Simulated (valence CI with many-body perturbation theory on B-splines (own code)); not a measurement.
# Which ion has this spectrum?

A relativistic CI+MBPT calculation for an atom or ion with 13 electrons gives these levels (eV):

```tsv
J	Parity	E	g
1/2	odd	0.0	0.61
1/2	even	329.8	1.97
3/2	odd	3356.7	1.30
3/2	even	3626.0	1.56
5/2	even	3658.7	1.29
3/2	even	3685.2	0.97
1/2	even	3711.7	1.30
3/2	even	3775.2	0.82
3/2	odd	3985.6	0.59
5/2	odd	4022.6	0.98
3/2	odd	4022.6	1.15
1/2	odd	4077.9	0.41
3/2	odd	4103.1	1.23
5/2	even	4343.2	1.17
```

The energies are calculated, and their last digits are not significant.

(1) Which is it?
A. Fl101+
B. Mc102+
C. Ts104+
D. Cn99+

## Answers

(1) A. Fl101+, ground level (3s^2 3p1/2) J=1/2.

The calculation behind this took 77 s on one thread of Arm Neoverse V1. The host was shared, so the time is rough.
